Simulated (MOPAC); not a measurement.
MOPAC input (AM1):

```
AM1 FORCE THERMO(298,298) PRECISE LET GEO-OK AUX(PRECISION=9) THREADS=1
IRb

Rb    0.00000000 1    0.00000000 1   -1.87378409 1
I    -0.00000000 1   -0.00000000 1    1.29406211 1
```

From the last part of the output:

```
     I    2   0.611944   0.611944

          HEAT OF FORMATION =     -15.535295 KCALS/MOLE

          ZERO POINT ENERGY       0.204 KCAL/MOL

           NORMAL COORDINATE ANALYSIS (Total motion = 1 Angstrom)

   Root No.       1

                 1 Sig

                 142.6

           1    0.5976
           2    0.0000
           3   -0.0000
           4   -0.4024
           5    0.0000
           6    0.0000

           MASS-WEIGHTED COORDINATE ANALYSIS (NORMAL COORDINATES)

   Root No.       1

                 1 Sig

                 142.6

           1    0.7730
           2    0.0000
           3   -0.0000
           4   -0.6344
           5    0.0000
           6    0.0000

          DESCRIPTION OF VIBRATIONS

 VIBRATION          1    1Sig        ATOM PAIR     ENERGY CONTRIBUTION    RADIAL
 FREQUENCY           142.61         Rb1 -- I 2        +100.0% (100.0%)    100.0%
 TRANSITION DIPOLE   2.4814
 TRAVEL (Ang.)       0.0962
 REDUCED MASS       51.0719
 EFFECTIVE MASS    101.1622
 FORCE CONSTANT      0.6119

      SYMMETRY NUMBER FOR POINT-GROUP C*v =  1

          SYSTEM IS A GROUND STATE

 IRb

          MOLECULE IS LINEAR

          THERE ARE  1 GENUINE VIBRATIONS IN THIS SYSTEM
          THIS THERMODYNAMICS CALCULATION IS LIMITED TO
          MOLECULES WHICH HAVE NO INTERNAL ROTATIONS

                    CALCULATED THERMODYNAMIC PROPERTIES
                                          *
   TEMP. (K)   PARTITION FUNCTION   H.O.F.    ENTHALPY  HEAT CAPACITY ENTROPY
                                   KCAL/MOL   CAL/MOLE    CAL/K/MOL  CAL/K/MOL

 298.00  VIB.     0.2009D+01                   411.5320     1.9105     2.7676
         ROT.     0.6297D+04                   592.1869     1.9872    19.3709
         INT.     0.1265D+05                  1003.7189     3.8977    22.1386
         TRA.     0.2992D+28                  1480.4672     4.9680    41.9608
         TOT.                      -15.535    2484.1861     8.8657    64.0994

   *: NOTE: HEATS OF FORMATION ARE RELATIVE TO THE
            ELEMENTS IN THEIR STANDARD STATE AT 298K
              (=  Standard Enthalpy of Formation).

            Hvib:  Zero-point energy is not included.
                   frequencies of less than zero cm-1 are not included.
            Hrot = (3/2)RT
            Htra = (3/2)RT + pV = (5/2)RT

            Heat capacity is Cp, not Cv

          For more information, see: HTTP://OpenMOPAC.net/Manual/thermochemistry.html

           FORCE CONSTANT IN CARTESIAN COORDINATES (Millidynes/A)

    ATOM   CHEMICAL       X               Y               Z
   NUMBER   SYMBOL  FORCE CONSTANT  FORCE CONSTANT  FORCE CONSTANT

      1      Rb        0.611943        0.000135        0.000135
      2       I        0.611944        0.000135        0.000135

 **********************
 *                    *
 * JOB ENDED NORMALLY *
 *                    *
 **********************

 == MOPAC DONE ==
```
